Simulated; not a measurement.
Polarisability of neutral mendelevium, [Rn] 5f13 7s2, at imaginary frequency. All-electron calculation, non-relativistic Kohn-Sham, LB94 model potential, spin-polarised, spherical densities, point nucleus; open shells are filled with parallel spins first (spin-orbit coupling, left out, can overturn this in heavy ions); relativity is left out, which matters for an element this heavy. Program: a radial shooting solver on a logarithmic mesh with Libxc functionals. Response by self-consistent Sternheimer equations with the Hartree and adiabatic LDA kernel.

w (hartree)  alpha1(iw) (bohr^3)
0.00266                    166.0
0.0143                     163.6
0.0360                     151.3
0.0697                     122.1
0.118                      83.06
0.186                      50.23
0.280                      29.51
0.413                      17.92
0.605                      11.43
0.892                      7.457
1.35                       4.720
2.12                       2.751
3.59                       1.392
6.94                      0.5399
17.5                      0.1221

Static values: alpha1 = 166.1 bohr^3 (24.61 angstrom^3; uncoupled 308.5). C6 = 2556, triple-dipole C9 = 304400 atomic units. One-pole (London) frequency 4 C6 / (3 alpha1^2) = 0.124 hartree, against 0.222 for minus the highest occupied eigenvalue. Recommended static value: 109 bohr^3 (Schwerdtfeger and Nagle, 2023 table).

Run time: the calculation behind this needed 2.7 s on one thread (processor not recorded).
